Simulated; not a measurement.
The gradient vanishes at this geometry of GeF2(CH3)2.

```xyz
11

Ge    -0.2921    -0.5060     0.0000
F     -0.7873    -1.4745     1.3865
F     -0.8833    -1.4190    -1.3865
C      1.6512    -0.5371    -0.0678
H      2.0668    -0.0506     0.8238
H      1.9854    -1.5812    -0.0999
H      2.0050    -0.0153    -0.9660
C     -1.2906     1.1614     0.0678
H     -1.0771     1.7646    -0.8238
H     -2.3620     0.9289     0.0999
H     -1.0157     1.7287     0.9660
```
Charge 0, spin multiplicity 1.

Question: A frequency calculation with PBE/def2-TZVP, restricted as run follows. What does it show?

Answer: Minimum. Modes (cm⁻¹): 87, 96, 150, 170, 180, 228 (the lowest ones).
